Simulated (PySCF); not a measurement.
C6H6O3.
Bonds: C1–O2, O2–C3, C3–O4 (double), C3–C5, C5–C6 (aromatic), C6–C7 (aromatic), C7–C8 (aromatic), C8–O9 (aromatic), C5–O9 (aromatic). Hydrogens: H10, H11, H12 on C1; H13 on C6; H14 on C7; H15 on C8.

Definitions: NICS(0) = −σiso at the ring centroid; NICS(1) = −σiso and NICS(1)zz = −σzz at ±1 Å along the ring normal z. Level: GIAO B97-2/pcSseg-2 (PySCF, non-relativistic, gas phase) on the PBE0-D3(BJ)/def2-TZVP geometry, one conformer.

Ring bond lengths (Å): C5–C6 1.361, C6–C7 1.418, C7–C8 1.359, C8–O9 1.342, O9–C5 1.356.

Problem. Give the NICS values of each ring in ppm.

Solution. 
```tsv
ring	type	NICS(0)	NICS(1), two faces	NICS(1)zz, two faces	rms pucker (Å)	centre to ring atoms, mean (Å)
C5–C6–C7–C8–O9	5-membered ring with O; formal bonds all aromatic	-11.2	-9.2 / -9.2	-26.1 / -26.1	0.00	1.16
```

Problem. What can be read from them?

Solution. 
- C5–C6–C7–C8–O9: mean NICS(1)zz -26.1 ppm, shielded. The ring is flat and has no four-coordinate atom; by the NICS criterion it is aromatic.

Problem. What does the geometric index give? HOMA takes Krygowski's 1993 parameters.

Solution. 
- C5–C6–C7–C8–O9: HOMA 0.42; the largest term is that of O9–C5, α(R − Ropt)² = 1.30.

Problem. How shielded are the nuclei of the rings and their hydrogens (means over atoms taken as equivalent)?

Solution. 
```
atoms                        environment  σ isotropic (ppm)
   C5        substituted aromatic carbon               32.0
   C6                 aromatic CH carbon               58.8
   C7                 aromatic CH carbon               67.4
   C8  aromatic CH next to a ring oxygen               33.6
   O9                  furan-type oxygen               27.4
  H13                  aromatic hydrogen              24.04
  H14                  aromatic hydrogen              24.95
  H15                  aromatic hydrogen              24.06
```

Problem. How do the values depend on the level or the medium?

Solution. 
```csv
level,"NICS(0), C5–C6–C7–C8–O9","mean NICS(1)zz, C5–C6–C7–C8–O9"
"B97-2/pcSseg-2, gas",-11.2,-26.1
"KT3/pcSseg-2, gas",-11.4,-25.8
"PBE0/pcSseg-2, gas",-11.1,-26.3
"wB97X-D/pcSseg-2, gas",-11.0,-26.1
"WP04/pcSseg-2, IEF-PCM chloroform",-11.1,-24.4
"wB97X-D/pcSseg-2, IEF-PCM chloroform",-10.8,-26.0
```

The geometry is the same throughout; the continuum's cavity takes Bondi-type radii × 1.2.

The run took 2.5 min wall, 4.9 min CPU on an Intel Xeon at 2.50 GHz with 2 threads, shared host, and the process peaked at 2.6 GiB of memory. This is the whole shielding run at B97-2/pcSseg-2, SCF included.

The values belong to the conformer `[CH3:1][O:2][C:3](=[O:4])[c:5]1[cH:6][cH:7][cH:8][o:9]1`: C1–O2–C3–O4 0°, O2–C3–C5–C6 180°.
